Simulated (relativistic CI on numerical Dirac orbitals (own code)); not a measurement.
# Po: sensitivity of the levels to the model

Base calculation: Dirac-Coulomb-Breit CI, KLI orbitals optimised for each configuration, model QED (radiative potential, 1s self-energy scaled to tabulated hydrogen-like ionisation energies), valence Slater integrals scaled by 0.85, P86 correlation energy added to each configuration.

Configurations in the expansion (outside the closed core [Xe] 4f14 5d10): 6s2.6p4, 6s2.6p3.7s, 6s2.6p3.6d, 6s2.6p3.8s, 6s.6p5, 6s2.6p3.7p, 6s2.6p3.8p, 6s2.6p3.7d, 6s2.6p2.6d2, 6s2.6p3.5f, 6s2.6p3.9s, 6s2.6p3.9p, 6s2.6p3.8d, 6s2.6p3.6f, 6s2.6p3.5g, 6s2.6p3.9d. Levels of other configurations are missing.

The lowest level and the first level of each name with at least 55 % of one term (blank where a level has no safe partner in the second run):

```csv
Level,Base (cm⁻¹),Shift (cm⁻¹)
6s2.6p4 3P_2,0.0,0.0
6s2.6p4 3P_0,7602.0,-703.7
6s2.6p4 3P_1,17163.2,+197.3
6s2.6p4 1D_2,22778.3,-491.0
6s2.6p3.7s 5S°_2,39641.4,+165.5
6s2.6p4 1S_0,45907.3,-948.6
6s2.6p3.7p 3P_0,52198.8,-117.7
6s2.6p3.6d 5D°_0,53336.2,+125.1
6s2.6p3.8p 3P_0,60380.4,-24.8
6s2.6p3.7s 3D°_3,62575.6,-256.3
6s2.6p3.9p 3P_2,63564.9,-3.5
```

For a near-neutral ion this model can misplace configurations by up to about 10,000 cm⁻¹ (more where the count of f electrons changes) and terms by 10 to 25 % of their spread. Rates follow the energies as ν³ (E1, M1) or ν⁵ (E2), so they and the lifetimes can be off by large factors. The fine structure of a lone outer electron comes out too small, for d and f at times inverted, and misplaced configurations move strength between like terms. 4 of the 5 excited levels that our extract of the measured tables holds in this range could be paired (the sources list more); they are missed by 520 cm⁻¹ on average and 1099 at most, and levels without a partner can miss by more. Some levels of the ground configuration have no partner and can miss by 10 % or more.

Q: One thing was changed in a second run, which moved the levels as shown. Which?
A. QED terms removed
B. self-excluded LDA correlation estimate
C. Breit term removed
D. valence Slater integrals scaled by 0.75
E. configuration mixing switched off

A: D. Valence Slater integrals scaled by 0.75. Scaling acts on the splittings between terms and on the mixing, and leaves the fine structure of pure LS terms nearly alone; in jj coupling it moves the levels of one term differently.

LS names give the leading component of a level, which can be under half, so a name can repeat, a term be missing and a line seem to break the LS rules.

Cost: two timed runs behind this needed 2.7 s of wall time each, on one thread of Arm Neoverse V2 (where recorded). Some hosts were shared, so the times are rough.
